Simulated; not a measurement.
Task: Species: Rf III. Configuration: [Rn] 5f14 7s2 (the NIST ground configuration). Calculated with a radial shooting solver on a logarithmic mesh with Libxc functionals: scalar-relativistic Kohn-Sham, LB94 model potential, spin-unpolarised, spherical densities, finite nucleus; Fermi nuclear charge, rms radius 5.95 fm (estimated from 0.836 A^(1/3) + 0.57 fm). Some entries of the table are withheld. Estimate them.

| orbital | occ. | eigenvalue (eV) | r(max) (bohr) |
|---|---|---|---|
| 1s | 2 | -158140.5 | 0.006344 |
| 2s | 2 | -31120.84 | 0.03942 |
| 2p | 6 | -24529.18 | 0.03517 |
| 3s | 2 | -8180.639 | 0.1128 |
| 3p | 6 | -6400.545 | 0.1189 |
| 3d | 10 | -5142.012 | 0.09796 |
| 4s | 2 | -2250.038 | 0.2503 |
| 4p | 6 | -1673.762 | 0.2741 |
| 4d | 10 | -1194.678 | 0.2766 |
| 4f | 14 | -722.5502 | 0.2349 |
| 5s | 2 | (1) | 0.5032 |
| 5p | 6 | -362.9644 | 0.5686 |
| 5d | 10 | -195.8388 | 0.6317 |
| 6s | 2 | -104.3743 | 1.041 |
| 6p | 6 | -59.3999 | 1.274 |
| 5f | 14 | -43.9323 | (2) |
| 7s | 2 | -25.7349 | (3) |
| 6d | 0 | -24.5208 | 1.764 |
| 7p | 0 | (4) | 3.275 |
| 6f | 0 | -8.7039 | 4.413 |

Result: 
(1) 5s eigenvalue (eV): -551.7598
(2) 5f r(max) (bohr): 0.7420
(3) 7s r(max) (bohr): 2.453
(4) 7p eigenvalue (eV): -17.3102

Run time: the calculation behind this needed 5.4 s of wall time on one thread (processor not recorded).
